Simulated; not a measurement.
Results of a calculation; reference values are marked as such.
Pm II, configuration [Kr] 4d10 4f5 5s2 5p5.5 6s1 6p0.5 (fractional occupations, a model configuration).

Code: a radial shooting solver on a logarithmic mesh with Libxc functionals. Model: scalar-relativistic Kohn-Sham, revPBE, spin-polarised, spherical densities, finite nucleus; open shells are filled with parallel spins first (spin-orbit coupling, left out, can overturn this in heavy ions); Fermi nuclear charge, rms radius 4.962 fm.

Energy parts (hartree):
| part | energy |
|---|---|
| total | -10019.7916 |
| kinetic | 10686.0058 |
| electron-nucleus | -24343.8567 |
| Hartree | 3866.9252 |
| exchange-correlation | -228.8660 |

Orbitals (lengths in bohr, moments of r in powers of bohr; <r^-3> diverges for s and p1/2):
| orbital | occ. | eigenvalue (hartree) | <r^2> | <r^-3> |
|---|---|---|---|---|
| 1s up | 1 | -1654.736 | 0.0007317 | - |
| 1s down | 1 | -1654.734 | 0.0007317 | - |
| 2s up | 1 | -269.3019 | 0.01156 | - |
| 2s down | 1 | -269.3005 | 0.01156 | - |
| 2p up | 3 | -240.5272 | 0.009261 | 9576 |
| 2p down | 3 | -240.5256 | 0.009261 | 9576 |
| 3s up | 1 | -58.98292 | 0.07757 | - |
| 3s down | 1 | -58.92853 | 0.07747 | - |
| 3p up | 3 | -49.94638 | 0.07765 | 1964 |
| 3p down | 3 | -49.89203 | 0.07752 | 1967 |
| 3d up | 5 | -37.55819 | 0.06572 | 267.4 |
| 3d down | 5 | -37.51618 | 0.06557 | 267.9 |
| 4s up | 1 | -12.03264 | 0.3971 | - |
| 4s down | 1 | -11.89091 | 0.3966 | - |
| 4p up | 3 | -9.06920 | 0.4488 | 429.2 |
| 4p down | 3 | -8.92663 | 0.4482 | 429.2 |
| 4d up | 5 | -4.88393 | 0.5507 | 48.28 |
| 4d down | 5 | -4.73926 | 0.5505 | 48.29 |
| 5s up | 1 | -1.89948 | 2.287 | - |
| 5s down | 1 | -1.79248 | 2.344 | - |
| 5p up | 3 | -1.17833 | 3.121 | 59.73 |
| 5p down | 2.5 | -1.09057 | 3.227 | 56.45 |
| 4f up | 5 | -0.44625 | 1.369 | 5.643 |
| 6s up | 1 | -0.36057 | 15.96 | - |
| 4f down | 0 | -0.31264 | 1.563 | 5.420 |
| 6p up | 0.5 | -0.23607 | 24.46 | 6.460 |

The highest occupied level is 6p up at -6.424 eV. The configuration is held as typed, so some empty levels lie below it. Summed over all electrons, <r^2> = 67.45 bohr^2, which gives a Langevin (diamagnetic) susceptibility term of -53.4 x 10^-6 cm^3/mol. The electron density at the nucleus is 5.141e+05 e/bohr^3 (large components only).

Time and hardware: the run behind this took 0.39 s of wall time on one thread (processor not recorded).
